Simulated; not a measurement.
**Nudged elastic band run: C₂H₁₁NOSi₂**

Input file:

```yaml
crystal:
  periodic: [false, false, false]
  atoms:
    - { symbol: "N", position_ang: [1.202359, -2.026073, -0.944293] }
    - { symbol: C, position_ang: [0.855117, -1.200912, 0.274048] }
    - { symbol: Si, position_ang: [-0.517399, 0.025244, -0.137533] }
    - { symbol: Si, position_ang: [0.042487, 1.317727, -1.88643] }
    - { symbol: C, position_ang: [-0.852715, 1.07587, 1.402103] }
    - { symbol: O, position_ang: [-1.18224, 0.17961, 2.509904] }
    - { symbol: H, position_ang: [0.36925, -2.659559, -1.091065] }
    - { symbol: H, position_ang: [1.935369, -2.712296, -0.613977] }
    - { symbol: H, position_ang: [0.565234, -1.81155, 1.149351] }
    - { symbol: H, position_ang: [1.763864, -0.6514, 0.562462] }
    - { symbol: H, position_ang: [-1.716773, -0.730055, -0.426652] }
    - { symbol: H, position_ang: [1.352578, 1.895554, -1.70588] }
    - { symbol: H, position_ang: [-0.895843, 2.405729, -2.033501] }
    - { symbol: H, position_ang: [0.041958, 0.566834, -3.118198] }
    - { symbol: H, position_ang: [0.03779, 1.696806, 1.632814] }
    - { symbol: H, position_ang: [-1.676984, 1.789392, 1.194119] }
    - { symbol: H, position_ang: [-1.343254, 0.83868, 3.273026] }
basis:
  gaussian: { orbitals: STO-3G }
hamiltonian:
  xc: pbe0
  dispersion: d4
neb:
  order_check: false
  images: 5
  f_tol: 0.05
  max_iterations: 46
  initial_path: idpp
  final_atoms:
    - { symbol: "N", position_ang: [0.98592714, -2.18900928, -0.89564154] }
    - { symbol: C, position_ang: [0.68841223, -1.32846602, 0.31148223] }
    - { symbol: Si, position_ang: [-0.61734787, -0.0275169, -0.09456026] }
    - { symbol: Si, position_ang: [-0.03096861, 1.19623665, -1.88596653] }
    - { symbol: C, position_ang: [-0.80739449, 1.1008665, 1.41563562] }
    - { symbol: O, position_ang: [-1.13566585, 0.27356146, 2.57609174] }
    - { symbol: H, position_ang: [1.55579459, -1.57325529, -1.53894809] }
    - { symbol: H, position_ang: [1.71286906, -2.8824338, -0.56698034] }
    - { symbol: H, position_ang: [0.28987438, -1.9904489, 1.09478746] }
    - { symbol: H, position_ang: [1.59105269, -0.84913584, 0.73531416] }
    - { symbol: H, position_ang: [-1.88145218, -0.6890336, -0.32380108] }
    - { symbol: H, position_ang: [1.26965765, 1.79537904, -1.70019023] }
    - { symbol: H, position_ang: [-0.97496636, 2.26527056, -2.10967786] }
    - { symbol: H, position_ang: [0.02417492, 0.39483111, -3.08493709] }
    - { symbol: H, position_ang: [0.13111163, 1.67157201, 1.57647419] }
    - { symbol: H, position_ang: [-1.59444918, 1.85763965, 1.21689371] }
    - { symbol: H, position_ang: [-1.22583173, 0.97354364, 3.31432191] }
```

Launched with:

```bash
$ dft run input.yaml --threads 1 --pin off --max-ram 2048MiB --backend cpu --events-out ev --progress --plain --runs-dir out
```

Output, in part (warnings, iteration lines, the closing report on the highest movable image, with atoms numbered from 0):

```
NEB end point (image 0): max|allowed force component| = 4.187e-3 eV/Å (the criterion of neb.relax_end_points is 1.000e-2)
NEB end point (image 6): max|allowed force component| = 8.165e-3 eV/Å (the criterion of neb.relax_end_points is 1.000e-2)
NEB iter   1: max|band force component| = 1.798e0 eV/Å  barrier→ = 0.6793 eV  barrier← = 0.6411 eV  Δτ_max = 0.1458 Å  (153 SCF iters)
NEB iter   2: max|band force component| = 6.124e-1 eV/Å  barrier→ = 0.5337 eV  barrier← = 0.4955 eV  Δτ_max = 0.1440 Å  (120 SCF iters)
NEB iter   3: max|band force component| = 4.308e-1 eV/Å  barrier→ = 0.5057 eV  barrier← = 0.4675 eV  CI = image 3  Δτ_max = 0.0324 Å  (124 SCF iters)
NEB iter   4: max|band force component| = 9.766e-2 eV/Å  barrier→ = 0.5018 eV  barrier← = 0.4636 eV  CI = image 3  Δτ_max = 0.0096 Å  (127 SCF iters)
NEB iter   5: max|band force component| = 3.896e-2 eV/Å  barrier→ = 0.5010 eV  barrier← = 0.4628 eV  CI = image 3  Δτ_max = 0.0000 Å  (210 SCF iters)
Total energy: -21276.49675519 eV, -781.8968340256 hartree
Atom 0 at     1.160600    -2.108778    -0.772512 Å, force     0.016316     0.006312     0.010099 eV/Å
Atom 1 at     0.864997    -1.226762     0.344980 Å, force    -0.008154     0.010545    -0.007438 eV/Å
Atom 2 at    -0.545721    -0.037796    -0.055029 Å, force     0.005106    -0.001996     0.003321 eV/Å
Atom 3 at    -0.108347     1.154694    -1.908776 Å, force    -0.002046     0.002972    -0.000833 eV/Å
Atom 4 at    -0.783404     1.118381     1.425222 Å, force    -0.002849    -0.005054    -0.003980 eV/Å
Atom 5 at    -1.045758     0.305649     2.612205 Å, force    -0.001286     0.003770     0.002678 eV/Å
Atom 6 at     0.671617    -2.038194    -1.668758 Å, force    -0.003256    -0.004084     0.007110 eV/Å
Atom 7 at     1.883007    -2.830800    -0.690384 Å, force    -0.010403     0.000545    -0.012408 eV/Å
Atom 8 at     0.577868    -1.796111     1.251854 Å, force    -0.001491     0.002101    -0.002587 eV/Å
Atom 9 at     1.749992    -0.626408     0.641705 Å, force     0.002568    -0.006722    -0.001900 eV/Å
Atom 10 at    -1.760476    -0.802036    -0.232783 Å, force     0.000047     0.000671     0.001934 eV/Å
Atom 11 at     1.184384     1.791344    -1.831439 Å, force     0.000080     0.000291     0.000445 eV/Å
Atom 12 at    -1.096550     2.190110    -2.097524 Å, force    -0.001265    -0.002971    -0.005051 eV/Å
Atom 13 at    -0.121685     0.318417    -3.085304 Å, force     0.005692    -0.003153     0.003878 eV/Å
Atom 14 at     0.121038     1.748542     1.554705 Å, force     0.000263    -0.001971     0.000544 eV/Å
Atom 15 at    -1.617836     1.820197     1.217119 Å, force     0.001732     0.001446     0.001670 eV/Å
Atom 16 at    -1.152929     1.019150     3.335016 Å, force    -0.001054    -0.002702     0.002518 eV/Å
Dipole moment:     0.008861     0.245864    -0.033551 e Å
```

The run converged. A vibrational analysis at the climbing image gives one clearly imaginary mode, 769i cm⁻¹: a first-order saddle point. Limits of this set-up: minimal basis.

Final band (atoms are numbered from 1 in the order of the input):

```json
{"image": "0", "path coordinate (Å)": "0.00", "energy (kcal/mol)": "0.0", "height of N1 over the plane of its neighbours (Å)": "-0.49"}
{"image": "1", "path coordinate (Å)": "0.48", "energy (kcal/mol)": "0.1", "height of N1 over the plane of its neighbours (Å)": "-0.49"}
{"image": "2", "path coordinate (Å)": "0.95", "energy (kcal/mol)": "1.8", "height of N1 over the plane of its neighbours (Å)": "-0.44"}
{"image": "3", "path coordinate (Å)": "1.43", "energy (kcal/mol)": "11.6", "height of N1 over the plane of its neighbours (Å)": "0.00"}
{"image": "4", "path coordinate (Å)": "1.90", "energy (kcal/mol)": "2.4", "height of N1 over the plane of its neighbours (Å)": "0.44"}
{"image": "5", "path coordinate (Å)": "2.38", "energy (kcal/mol)": "1.0", "height of N1 over the plane of its neighbours (Å)": "0.49"}
{"image": "6", "path coordinate (Å)": "2.85", "energy (kcal/mol)": "0.9", "height of N1 over the plane of its neighbours (Å)": "0.49"}
```

Time of the run: 110 s on 1 thread of Arm Neoverse V2, on a shared host, peak memory 0.14 GiB.
